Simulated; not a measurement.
A set of 12 reactions (ligand exchange), with CCSD(T)/CBS values in kJ/mol:

```json
{"reaction": "`OB(O)O[SiH3]` + `[F][AlH][SH]` → `[F][AlH][S][SiH3]` + `OB(O)O`", "ΔE": "28.1"}
{"reaction": "`C/N=[C](\\C)[GaH2]` + `[SiH3]N[SiH3]` → `[SiH3][N]([SiH3])[GaH2]` + `C/C=N/C`", "ΔE": "-99.8"}
{"reaction": "`OB(O)O[SiH3]` + `OB(Cl)CF` → `FCB(Cl)O[SiH3]` + `OB(O)O`", "ΔE": "-11.1"}
{"reaction": "`C=NC[SiH3]` + `S[CH2][GeH3]` → `[SiH3]S[CH2][GeH3]` + `C=NC`", "ΔE": "-65.6"}
{"reaction": "`[SiH3]/C=C\\CCl` + `C=C[SiH2]O` → `C=C[SiH2]O[SiH3]` + `C=CCCl`", "ΔE": "-111.1"}
{"reaction": "`N[BH][SbH2]` + `OCF` → `NBOCF` + `[SbH3]`", "ΔE": "-102.2"}
{"reaction": "`BB[O][AlH2]` + `N[SiH2]S` → `N[SiH2][S][AlH2]` + `BBO`", "ΔE": "6.4"}
{"reaction": "`O[SiH2][AlH][F]` + `BN` → `BN[SiH2]O` + `[F][AlH2]`", "ΔE": "-70.2"}
{"reaction": "`[CH3][K]` + HI → `[K][I]` + CH₄", "ΔE": "-352.6"}
{"reaction": "`C#[C][GeH2][F]` + `C[SeH]` → `C[Se][GeH2][F]` + `C#C`", "ΔE": "-47.4"}
{"reaction": "`O[SiH2]C[Si](O)(F)F` + `O[SiH](Cl)Cl` → `O[SiH2]O[SiH](Cl)Cl` + `C[Si](O)(F)F`", "ΔE": "-113.6"}
{"reaction": "`[CH3][GeH]([Cl])[I]` + HCl → `[CH3][GeH]([Cl])[Cl]` + HI", "ΔE": "12.1"}
```

Computed with an electronic-structure code on PBE0-D4/def2-TZVP structures; ΔE is electronic, products minus reactants. CCSD(T)/CBS adds triple-zeta CCSD(T) − MP2 to the extrapolated MP2 energy (def2 sets, frozen cores). This one scheme is used for every species. Double bonds are as drawn, so ΔE can hold a change between cis and trans. Functionals use def2-TZVPP. B3LYP here is the variant with VWN-RPA as its local correlation; programs differ in this. def2 core potentials past Kr. For Ga, Ge, I, K, Sb, Se outer-core shells are correlated without core-valence functions, which leaves a few kJ/mol of doubt a bond. Scalar relativity is left out up to krypton. Each species was taken in one conformer, which may not be the lowest.

Give the mean, mean absolute and largest difference (level minus CCSD(T)/CBS, kJ/mol) for: r2SCAN-D4, PBE0-D4, B3LYP-D4, ωB97X-V, ωB97M-V, B2PLYP, PBE, r2SCAN, B3LYP, HF/def2-TZVPP, CCSD(T)/def2-TZVPP, HF/def2-QZVPP, MP2/CBS(def2), CCSD/CBS(def2). (An estimate is asked.)

The program gave:
```
             level  mean  mean absolute  largest
         r2SCAN-D4  -0.7            3.8      8.5
           PBE0-D4   1.4            5.8     17.3
          B3LYP-D4   0.6            4.1    -10.5
           ωB97X-V  -0.4            3.8     -9.1
           ωB97M-V  -0.3            2.9     -9.4
            B2PLYP  -0.1            3.7    -10.2
               PBE   5.9           10.0     27.5
            r2SCAN  -0.5            3.9      9.1
             B3LYP   1.7            6.1    -13.1
     HF/def2-TZVPP  -8.6           16.3    -51.5
CCSD(T)/def2-TZVPP   0.6            3.0      7.9
     HF/def2-QZVPP  -8.6           17.0    -49.1
     MP2/CBS(def2)  -2.0            3.8     -9.5
    CCSD/CBS(def2)  -0.9            2.4     -6.9
```

The largest T1 diagnostic in the set is 0.017, for `[CH3][K]` (customary mark 0.02).

CCSD(T)/CBS is a level of theory with its own doubt, and the functionals carry their triple-zeta basis error, so these figures describe this set and don't rank the functionals.

Wall times of runs on species here (2 to 13 atoms): PBE0-D4/def2-TZVPP single point (45 runs), 0.2 to 8.5 s each on 2 to 4 threads, plus one NVIDIA H100 GPU for 3 of the runs; r2SCAN-D4/def2-TZVPP single point (45 runs), 0.6 to 13 s each on 2 to 4 threads, plus one NVIDIA H100 GPU for 3 of the runs; B97M-V/def2-TZVPP single point (39 runs), 0.7 to 75 s each on 2 to 4 threads; CCSD(T)/def2-QZVPP single point (13 runs), 0.95 s to 4.3 min each on 2 to 4 threads, plus one NVIDIA H100 GPU for 4 of the runs; PBE0-D4/def2-TZVP relaxation (45 runs), 0.65 s to 3.4 min each on 2 to 4 threads, plus one NVIDIA H100 GPU for 3 of the runs; PBE0-D4/def2-TZVP vibrational analysis (38 runs), 1.5 s to 4 min each on 2 to 4 threads. They ran on various AMD EPYC, Arm Neoverse and Intel Xeon processors (where recorded). Some hosts and some GPUs were shared, and the program was a development build.
